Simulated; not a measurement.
Reactions of `[NH2][Hf]([NH2])([NH2])[F]`.

Program: an electronic-structure code. Geometries: PBE0-D4/def2-TZVP. ΔE: electronic, gas phase. CCSD(T)/CBS adds triple-zeta CCSD(T) − MP2 to the extrapolated MP2 energy (def2 sets, frozen cores). This one scheme is used for every species. DFT in def2-TZVPP. def2 core potentials past Kr. For Hf, I, In, Ta outer-core shells are correlated without core-valence functions, which leaves a few kJ/mol of doubt a bond. One conformer a species, not always the lowest.

```
                                                                                                             reaction  B2PLYP (kJ/mol)  PBE0-D4 (kJ/mol)  r2SCAN-D4 (kJ/mol)  CCSD(T)/CBS(def2) (kJ/mol)
    `[NH2][Hf]([NH2])([NH2])[F]` + `[F][In]([SH])[O][SiH3]` → `[NH2][Hf]([NH2])([F])[F]` + `[NH2][In]([SH])[O][SiH3]`              -75               -76                 -76                         -74
                                  `[NH2][Hf]([NH2])([NH2])[F]` + `F[SiH2]F` → `[NH2][Hf]([NH2])([F])[F]` + `N[SiH2]F`              -41               -46                 -45                         -34
                                  `[NH2][Hf]([NH2])([NH2])[F]` + `C=C(Cl)I` → `[NH2][Hf]([NH2])([F])[Cl]` + `C=C(N)I`             -133              -139                -140                        -126
                      `[NH2][Hf]([NH2])([NH2])[F]` + `CN(C)[Si]N(C)C` → `C[N](C)[Hf]([NH2])([NH2])[F]` + `CN(C)[Si]N`              -14               -11                 -12                         -11
                                                `[NH2][Hf]([NH2])([NH2])[F]` + H–F → `[NH2][Hf]([NH2])([F])[F]` + NH₃             -125              -119                -127                        -113
                                               `[NH2][Hf]([NH2])([NH2])[F]` + HCl → `[NH2][Hf]([NH2])([F])[Cl]` + NH₃             -109              -111                -113                        -106
`[NH2][Hf]([NH2])([NH2])[F]` + `[O]=[Ta]([OH])([OH])[Cl]` → `[NH2][Hf]([NH2])([F])[Cl]` + `[NH2][Ta](=[O])([OH])[OH]`              -47               -49                 -48                         -47
                                            `[NH2][Hf]([NH2])([NH2])[F]` + NH₃ → `[NH2][Hf]([NH2])([NH2])[NH2]` + H–F              134               129                 137                         122
                                          `[NH2][Hf]([NH2])([NH2])[F]` + `CNC` → `C[N](C)[Hf]([NH2])([NH2])[F]` + NH₃               -1                -3                  -4                          -6
```

Largest T1 diagnostic: 0.020, for `[NH2][Ta](=[O])([OH])[OH]`.

Wall times of runs on species here (2 to 19 atoms): PBE0-D4/def2-TZVPP single point (19 runs), 0.15 to 15 s each on 2 to 4 threads, plus one NVIDIA H100 GPU for 2 of the runs; r2SCAN-D4/def2-TZVPP single point (19 runs), 0.5 to 23 s each on 2 to 4 threads, plus one NVIDIA H100 GPU for 2 of the runs; PBE0-D4/def2-TZVP relaxation (19 runs), 0.65 s to 1.7 min each on 2 to 4 threads, plus one NVIDIA H100 GPU for 4 of the runs; PBE0-D4/def2-TZVP vibrational analysis (16 runs), 1.2 s to 5.2 min each on 2 to 4 threads, plus one NVIDIA H100 GPU for one of the runs. They ran on various AMD EPYC and Arm Neoverse processors (where recorded). Some hosts and some GPUs were shared, so the times are rough. The program was a development build.
